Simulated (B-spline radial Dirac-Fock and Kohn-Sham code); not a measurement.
Rf³⁺: M5-N45N45 lines in intermediate coupling

System: Rf³⁺, configuration 1s2 2s2 2p6 3s2 3p6 3d10 4s2 4p6 4d10 4f14 5s2 5p6 5d10 5f14 6s2 6p6 7s1 (predicted ground configuration).

These are calculated numbers from a radial B-spline solver; the model is Dirac-Fock ΔSCF + Breit + QED. The two-hole levels come from diagonalising the Coulomb interaction among the jj configurations; intensities are independent-particle Coulomb rates. Kinetic energies are from the vacuum level. Correlation and solid-state effects are left out. Open outer shells are spectators and are not coupled to the holes.

```
kinetic energy (eV)  J  leading jj holes (weight)  leading LS term (weight)  intensity (%)
             2440.4  0                N4N4 (1.00)                ³P0 (0.54)            0.1
             2454.5  2                N4N4 (1.00)                ³F2 (0.64)            0.5
             2530.8  4                N4N5 (1.00)                ¹G4 (0.84)           21.4
             2531.7  1                N4N5 (1.00)                ³P1 (1.00)            6.4
             2534.1  2                N4N5 (1.00)                ³P2 (0.51)           10.0
             2539.7  3                N4N5 (1.00)                ³F3 (1.00)           10.4
             2603.5  0                N5N5 (1.00)                ¹S0 (0.54)            5.6
             2615.5  2                N5N5 (1.00)                ¹D2 (0.48)           18.8
             2620.4  4                N5N5 (1.00)                ³F4 (0.84)           26.7
```

The strongest line, by its leading LS label ³F4, lies at 2620.4 eV. The mean weight of the leading component is 1.00 in jj and 0.71 in LS coupling, so jj labels describe these levels better.
